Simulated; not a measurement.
The numbers below are computed, except where a source is named.
Species: neutral darmstadtium. Configuration: [Rn] 5f14 6d9 7s1 (a chosen configuration; the ground configuration is not known). Code: a radial shooting solver on a logarithmic mesh with Libxc functionals. Model: scalar-relativistic Kohn-Sham, r2SCAN, spin-polarised, spherical densities, finite nucleus; open shells are filled with parallel spins first (spin-orbit coupling, left out, can overturn this in heavy ions); meta-GGA in the generalised Kohn-Sham scheme; Fermi nuclear charge, rms radius 6.05 fm (estimated from 0.836 A^(1/3) + 0.57 fm).

Unscreened Slater integrals over Kohn-Sham orbitals (eV). They are taken over the spin-up orbitals.

\begin{tabular}{lr}
integral & value \\ \hline
F0(6d,6d) & 12.815 \\
F2(6d,6d) & 6.6248 \\
F4(6d,6d) & 4.3667 \\
F0(6d,7s) & 10.572 \\
G2(6d,7s) & 3.8712 \\
F0(6d,6p) & 15.165 \\
F2(6d,6p) & 7.1242 \\
G1(6d,6p) & 7.8367 \\
G3(6d,6p) & 4.8992 \\
F0(6d,5f) & 16.409 \\
F2(6d,5f) & 4.5781 \\
F4(6d,5f) & 2.2271 \\
G1(6d,5f) & 1.5609 \\
G3(6d,5f) & 1.3787 \\
G5(6d,5f) & 1.1049 \\
F0(7s,7s) & 9.4301 \\
F0(7s,6p) & 11.584 \\
G1(7s,6p) & 1.2619 \\
F0(7s,5f) & 12.132 \\
G3(7s,5f) & 0.48380 \\
F0(6p,6p) & 19.798 \\
F2(6p,6p) & 10.819 \\
F0(6p,5f) & 23.263 \\
F2(6p,5f) & 9.3852 \\
G2(6p,5f) & 4.6119 \\
G4(6p,5f) & 3.6503 \\
F0(5f,5f) & 32.678 \\
F2(5f,5f) & 16.624 \\
F4(5f,5f) & 11.070 \\
F6(5f,5f) & 8.2214 \\
\end{tabular}

Derived for the open shells (J is the average intra-shell exchange parameter used in DFT+U). 6d: Racah B = F2/49 - 5 F4/441 = 0.08569 eV, C = 35 F4/441 = 0.3466 eV, C/B = 4.04, F4/F2 = 0.659, J = (F2 + F4)/14 = 0.7851 eV.

Cost: the run behind this took 0.32 s (wall time) on one thread of Arm Neoverse V2. The host was shared with other jobs.
